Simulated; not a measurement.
Question: Excited configurations of Pu IV: one electron is placed in a higher orbital outside [Rn] 5f4. The ground configuration is [Rn] 5f5. Calculated with a radial shooting solver on a logarithmic mesh with Libxc functionals: Dirac Kohn-Sham, LDA (Slater exchange, Perdew-Wang correlation), spin-unpolarised, spherical densities, point nucleus; open shells fill j = l - 1/2 first. Excitation = E - E(ground); binding = E(ion) - E, where the ion is the core of charge +4; n* = 4/sqrt(2 binding) in atomic units, and the quantum defect is n - n*.

outer orbital  excitation (eV)  binding (eV)     n*  quantum defect  eigenvalue (eV)  <r> (bohr)
6d3/2                    6.426        29.573  2.713           3.287          -24.904       2.349
6f5/2                   22.273        13.725  3.983           2.017          -11.566       4.478
7p1/2                   12.933        23.066  3.072           3.928          -20.180       3.497
7d3/2                   21.292        14.707  3.847           3.153          -12.879       5.045
7f5/2                   27.036         8.963  4.928           2.072           -7.808       7.818

Estimate the row for 7s1/2.

Answer: excitation (eV) 7.836; binding (eV) 28.163; n* 2.780; quantum defect 4.220; eigenvalue (eV) -24.769; <r> (bohr) 3.075. The Delta-SCF ionisation energy is 35.999 eV (NIST Atomic Spectra Database: 35.0 eV, semi-empirical). Self-interaction in the functional shifts the binding energies and quantum defects, so they are the method's values and not measured ones. Spin polarisation and multiplet splitting are left out, so open shells lie too high by an amount that depends on their filling.

Beside tabulated values, note that spin-unpolarised runs miss the spin-polarisation part of the exchange energy of open shells.

Cost: 8 timed runs behind this needed 0.27 to 0.3 s of wall time each (median 0.29 s), on one thread (processor not recorded).
